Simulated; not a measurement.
Species: Cf I. Configuration: [Rn] 5f10 7s2.

All-electron calculation, Dirac Kohn-Sham, exchange-only B88, spin-unpolarised, spherical densities, finite nucleus; open shells fill j = l - 1/2 first; Fermi nuclear charge, rms radius 5.84 fm (estimated from 0.836 A^(1/3) + 0.57 fm). Program: a radial shooting solver on a logarithmic mesh with Libxc functionals.

Energy parts (eV):
total: -899925.47
kinetic: 1142459.02
electron-nucleus: -2360545.56
Hartree: 332725.79
exchange: -14564.73

Orbitals (lengths in bohr, moments of r in powers of bohr):
orbital  occ.  eigenvalue (eV)      <r>      <r^2>  small-component weight
1s1/2       2        -135115.9  0.01240  0.0002181                1.48e-01
2s1/2       2        -25859.41  0.05116   0.003177                3.53e-02
2p1/2       2        -25027.30  0.04100   0.002152                3.55e-02
2p3/2       4        -19760.27  0.05208   0.003309                2.92e-02
3s1/2       2        -6655.525   0.1336    0.02061                1.22e-02
3p1/2       2        -6267.226   0.1249    0.01836                1.22e-02
3p3/2       4        -5033.666   0.1448    0.02440                1.03e-02
3d3/2       4        -4418.485   0.1244    0.01815                1.02e-02
3d5/2       6        -4177.800   0.1301    0.01974                9.79e-03
4s1/2       2        -1754.344   0.2887    0.09429                4.55e-03
4p1/2       2        -1574.234   0.2858    0.09317                4.45e-03
4p3/2       4        -1242.485   0.3240     0.1193                3.73e-03
4d3/2       4        -956.5153   0.3183     0.1167                3.52e-03
4d5/2       6        -896.9721   0.3293     0.1247                3.35e-03
4f5/2       6        -520.1709   0.3132     0.1142                3.01e-03
4f7/2       8        -503.8535   0.3185     0.1179                2.94e-03
5s1/2       2        -397.9402   0.5901     0.3895                1.55e-03
5p1/2       2        -324.3704   0.6089     0.4166                1.45e-03
5p3/2       4        -240.0072   0.6896     0.5340                1.19e-03
5d3/2       4        -132.0086   0.7582     0.6531                9.73e-04
5d5/2       6        -119.4780   0.7862     0.7024                9.14e-04
6s1/2       2         -54.6480    1.308      1.914                3.72e-04
6p1/2       2         -33.0637    1.464      2.418                2.94e-04
6p3/2       4         -20.2406    1.751      3.476                2.03e-04
5f5/2       6          -3.6653    1.191      1.801                4.55e-04
7s1/2       2          -3.3779    4.031      18.63                3.37e-05
5f7/2       4          -2.0678    1.251      2.036                4.26e-04

The highest occupied level is 5f7/2 at -2.068 eV. The density falls to 0.001 e/bohr^3 at r = 5.11 bohr. For comparison, the ionisation energy in NIST's Atomic Spectra Database is 6.282 eV (measured). In exact Kohn-Sham theory the highest level is minus the ionisation energy, but local and semilocal functionals leave it too shallow, through self-interaction and a potential that decays too fast; potentials with the right tail come closer.

Beside tabulated values, note that spin-unpolarised runs miss the spin-polarisation part of the exchange energy of open shells.

Run time: the calculation behind this took 0.19 s on one thread (processor not recorded).
